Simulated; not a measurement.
Values are calculated unless marked as measured or tabulated.
Question: The table gives one normalised radial function P(r) = r R(r) of Am86+ in [He] 2s2 2p5 (r in bohr). Level of theory: scalar-relativistic Kohn-Sham, PBE, spin-polarised, spherical densities, finite nucleus; open shells are filled with parallel spins first (spin-orbit coupling, left out, can overturn this in heavy ions); Fermi nuclear charge, rms radius 5.9048 fm (a radial shooting solver on a logarithmic mesh with Libxc functionals).

r,P
0.00134,3.9543
0.001611,4.4043
0.001952,4.9009
0.002346,5.3941
0.00282,5.8920
0.003389,6.3777
0.004107,6.8469
0.004936,7.2313
0.005934,7.5173
0.007132,7.6678
0.008642,7.6395
0.01039,7.4015
0.01249,6.9373
0.01501,6.2486
0.01819,5.3239
0.02186,4.3053
0.02628,3.2482
0.03158,2.2548
0.03796,1.4162
0.046,0.7666
0.05529,0.3671
0.06646,0.1476
0.07989,0.0481
0.0968,0.0114
0.1164,0.0021
0.1399,0.0003
0.1681,0.0000

Which n and l does it have? It may be an empty orbital.

Answer: n = 1, l = 0: the number of nodes gives n - l - 1 = 0, the rise at small r (about r^(l+1), flatter next to the nucleus through relativity) gives l, and the extent must fit the shell. The curve is that of 1s up; the table hardly tells the two spins apart. 1s up: eigenvalue -135099 eV, 0 radial nodes, <r> = 0.0130 bohr, 90 % of the charge inside 0.0241 bohr.

The run behind this took 0.08 s on one thread (processor not recorded).
